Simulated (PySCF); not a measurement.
Ligand exchange on a metal centre used in film growth or etching (Zr CH3-H). Gas-phase values, no solvent. One relaxed conformer stands for each flexible species; it need not be the lowest.

The HOMO–LUMO gap from two functionals at the same geometries (PBE-D3(BJ)/def2-SVP), both in PySCF: PBE-D3(BJ)/def2-TZVP and TPSSh-D3(BJ)/def2-TZVP. 

```
species                                    PBE-D3(BJ)/def2-TZVP (eV)
-----------------------------------------  -------------------------
0 of 4 CH3 replaced by H ([Zr(CH3)4])                           4.33
1 of 4 CH3 replaced by H ([Zr(CH3)3(H)])                        4.20
2 of 4 CH3 replaced by H ([Zr(CH3)2(H)2])                       3.98
4 of 4 CH3 replaced by H                                        3.69
```

### Question
What does TPSSh-D3(BJ)/def2-TZVP give for each?

### Answer

- 0 of 4 CH3 replaced by H ([Zr(CH3)4]): 5.48
- 1 of 4 CH3 replaced by H ([Zr(CH3)3(H)]): 5.36
- 2 of 4 CH3 replaced by H ([Zr(CH3)2(H)2]): 5.15
- 4 of 4 CH3 replaced by H: 5.06
Over these rows, drawn at random from the members with no instability flagged (it was tested for open shells, ions and some series alone), PBE minus TPSSh-D3(BJ): mean -1.21 eV, from -1.37 eV to -1.15 eV.
